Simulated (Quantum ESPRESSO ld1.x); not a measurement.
Species: U2+. Configuration: [Xe] 4f14 5d10 5f4 6s1.5 6p6 6f0.5 (fractional occupations, a model configuration).

Method: Dirac Kohn-Sham, LDA (Slater exchange, Perdew-Wang correlation), spin-unpolarised, spherical densities, point nucleus; open shells fill j = l - 1/2 first; computed with ld1.x of Quantum ESPRESSO 7.5.

Energy parts (eV):
part                    energy
total                  -763746
kinetic                 937033
electron-nucleus      -1971969
Hartree                 283820
exchange-correlation    -12631

Orbitals (lengths in bohr, moments of r in powers of bohr; r(90%) holds 90 % of the orbital's charge):
| orbital | occ. | eigenvalue (eV) | <1/r> | r(90%) | small-component weight |
|---|---|---|---|---|---|
| 1s1/2 | 2 | -115762.914 | 123.0 | 0.0253 | 1.28e-01 |
| 2s1/2 | 2 | -21630.786 | 31.06 | 0.0894 | 3.00e-02 |
| 2p1/2 | 2 | -20858.724 | 30.95 | 0.0775 | 3.02e-02 |
| 2p3/2 | 4 | -17032.754 | 22.78 | 0.0911 | 2.55e-02 |
| 3s1/2 | 2 | -5468.565 | 11.29 | 0.217 | 1.03e-02 |
| 3p1/2 | 2 | -5117.935 | 11.19 | 0.209 | 1.03e-02 |
| 3p3/2 | 4 | -4236.479 | 9.026 | 0.235 | 8.89e-03 |
| 3d3/2 | 4 | -3681.244 | 8.932 | 0.210 | 8.78e-03 |
| 3d5/2 | 6 | -3502.374 | 8.497 | 0.217 | 8.44e-03 |
| 4s1/2 | 2 | -1401.560 | 4.840 | 0.459 | 3.74e-03 |
| 4p1/2 | 2 | -1243.823 | 4.727 | 0.462 | 3.64e-03 |
| 4p3/2 | 4 | -1013.780 | 3.980 | 0.513 | 3.10e-03 |
| 4d3/2 | 4 | -762.547 | 3.802 | 0.522 | 2.90e-03 |
| 4d5/2 | 6 | -720.257 | 3.648 | 0.537 | 2.77e-03 |
| 4f5/2 | 6 | -389.754 | 3.382 | 0.546 | 2.43e-03 |
| 4f7/2 | 8 | -378.738 | 3.324 | 0.554 | 2.38e-03 |
| 5s1/2 | 2 | -321.324 | 2.149 | 0.943 | 1.21e-03 |
| 5p1/2 | 2 | -260.066 | 2.035 | 0.990 | 1.11e-03 |
| 5p3/2 | 4 | -205.415 | 1.757 | 1.10 | 9.25e-04 |
| 5d3/2 | 4 | -116.062 | 1.531 | 1.27 | 7.30e-04 |
| 5d5/2 | 6 | -108.012 | 1.473 | 1.31 | 6.89e-04 |
| 5f5/2 | 4 | -17.351 | 0.9135 | 2.40 | 2.88e-04 |
| 5f7/2 | 0 | -16.541 | 0.8881 | 2.47 | 2.74e-04 |
| 6s1/2 | 1.5 | -61.691 | 0.9001 | 2.10 | 2.89e-04 |
| 6p1/2 | 2 | -44.138 | 0.7959 | 2.38 | 2.30e-04 |
| 6p3/2 | 4 | -35.270 | 0.6837 | 2.71 | 1.77e-04 |
| 6f5/2 | 0.5 | -5.464 | 0.1873 | 9.49 | 1.61e-05 |
| 6f7/2 | 0 | -5.432 | 0.1866 | 9.55 | 1.64e-05 |

The highest occupied level is 6f5/2 at -5.464 eV. The configuration is held as typed, so some empty levels lie below it. Summed over all electrons, <r^2> = 79.26 bohr^2, which gives a Langevin (diamagnetic) susceptibility term of -62.8 x 10^-6 cm^3/mol.

The calculation behind this took 0.9 s of wall time on one thread (processor not recorded).
